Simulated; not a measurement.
C3H9O4Si, charge -1, singlet, at a GFN2-xTB geometry (a state made from the parent by changing its charge) (a gas-phase anion, which may not be bound at this level); B3LYP/STO-3G run with an electronic-structure code.

Starting point, a job that works:

Input for the program:
Input:
```yaml
crystal:
  periodic: [false, false, false]
  atoms:
    - {symbol: C, position_ang: [-0.28071699, 2.27170060, 0.27449872]}
    - {symbol: O, position_ang: [-0.09760462, 1.29720754, -0.68989778]}
    - {symbol: Si, position_ang: [0.05791588, -0.33604541, -0.25867133]}
    - {symbol: O, position_ang: [0.25046970, -1.21306027, -1.50309401]}
    - {symbol: O, position_ang: [-1.24524834, -0.63426799, 0.75526877]}
    - {symbol: C, position_ang: [-2.44777024, -0.79704826, 0.10866932]}
    - {symbol: O, position_ang: [1.23254140, -0.35197576, 0.93919993]}
    - {symbol: C, position_ang: [2.52287744, -0.23933130, 0.47770883]}
    - {symbol: H, position_ang: [-0.36587870, 3.24610308, -0.22545273]}
    - {symbol: H, position_ang: [-1.19256683, 2.09516575, 0.86064947]}
    - {symbol: H, position_ang: [0.56230897, 2.30876910, 0.97763746]}
    - {symbol: H, position_ang: [-2.76528905, 0.13096642, -0.38754502]}
    - {symbol: H, position_ang: [-2.37671790, -1.56670478, -0.66713248]}
    - {symbol: H, position_ang: [-3.21346606, -1.08705624, 0.83898582]}
    - {symbol: H, position_ang: [3.21836406, -0.36828278, 1.31641569]}
    - {symbol: H, position_ang: [2.70036910, 0.74363719, 0.01873827]}
    - {symbol: H, position_ang: [2.73444798, -0.99311638, -0.28797457]}
basis:
  gaussian:
    orbitals: STO-3G
hamiltonian:
  xc: b3lyp
total_charge: -1
```

It converges to -701.04677 Eh.

Edit:
```diff
 total_charge: -1
+magnetization: {spin_polarized: true, initial_magnetization: 2}
```

Problem. Predict the outcome of the edited job.

Solution. 2 unpaired electrons were typed, another state of the same parity. The run ends without an error, but with the wrong result: -700.79023 Eh against -701.04677 Eh for the correct input (161.0 kcal/mol). Signs: <S^2> 2.00 in place of 0.00.

Edit:
```diff
   xc: b3lyp
-total_charge: -1
```

Problem. Predict the outcome of the edited job.

Solution. The charge was typed as 0. The run ends without an error, but with the wrong result: -701.10879 Eh against -701.04677 Eh for the correct input (-38.92 kcal/mol). Signs: <S^2> 0.75 in place of 0.00.

Edit:
```diff
 total_charge: -1
+scf: {max_iter: 200}
```

Problem. Predict the outcome of the edited job.

Solution. A plane-wave key was typed in a Gaussian-basis run. The program stops before any SCF cycle: `Error: invalid value for 'basis.gaussian': such a run doesn't read scf.max_iter; remove what it names`.

Edit:
```diff
 total_charge: -1
+accuracy: tight
```

Problem. What happens when this is run?

Solution. accuracy has a value that isn't offered. The program stops before any SCF cycle: `Error: YAML parse error: error: line 27 column 1: unknown variant 'tight', expected one of low, medium, high`.
